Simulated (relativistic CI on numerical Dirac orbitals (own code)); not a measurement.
## Radial parameters of Rg LIII

Computed by Dirac-Coulomb-Breit CI, orbitals from a KLI potential per configuration, model QED (radiative potential, 1s self-energy scaled to tabulated hydrogen-like ionisation energies up to Z = 110 and extrapolated), unscaled Slater integrals (own radial code, finite nucleus).

Slater integrals F^k, G^k are unscaled and averaged over j, outside the closed core [Ar] 3d10; ζ comes from projecting the Hamiltonian with its Breit term on Σ l·s of the shell.

- 4s2 4p6 4d10 4f13: ζ(4f) = 83061 cm⁻¹; <r>(4f) = 0.243, <r^2>(4f) = 0.06729 (bohr units).
- 4s2 4p6 4d9 4f14: ζ(4d) = 396660 cm⁻¹; <r>(4d) = 0.2599, <r^2>(4d) = 0.07749 (bohr units).
- 4s2 4p6 4d10 4f12 5s: F^2(4f,4f) = 437600, F^4(4f,4f) = 286380, F^6(4f,4f) = 209800, ζ(4f) = 84066, G^3(4f,5s) = 64601 cm⁻¹; <r>(4f) = 0.2419, <r^2>(4f) = 0.06667, <r>(5s) = 0.4185, <r^2>(5s) = 0.1959 (bohr units).

Averages of the first 10 configurations, taken without configuration mixing, which lowers the lowest level and can move excited configurations by several eV; other configurations of the list can lie among them:

| Configuration | Parity | States | Average energy above the lowest level (eV) |
| --- | --- | --- | --- |
| 4s2 4p6 4d10 4f13 | odd | 14 | 15.6 |
| 4s2 4p6 4d9 4f14 | even | 10 | 567.8 |
| 4s2 4p6 4d10 4f12 5s | even | 182 | 451.5 |
| 4s2 4p6 4d10 4f11 5s2 | odd | 364 | 904.6 |
| 4s2 4p6 4d10 4f12 5p | odd | 546 | 746.1 |
| 4s2 4p5 4d10 4f14 | odd | 6 | 1259.6 |
| 4s2 4p6 4d10 4f11 5s 5p | even | 4368 | 1194.7 |
| 4s2 4p6 4d9 4f13 5s | odd | 280 | 999.5 |
| 4s2 4p6 4d10 4f12 5d | even | 910 | 1033.8 |
| 4s2 4p6 4d9 4f12 5s2 | even | 910 | 1448.2 |

Timing: the calculation behind this took 1.7 s on one thread (processor not recorded).
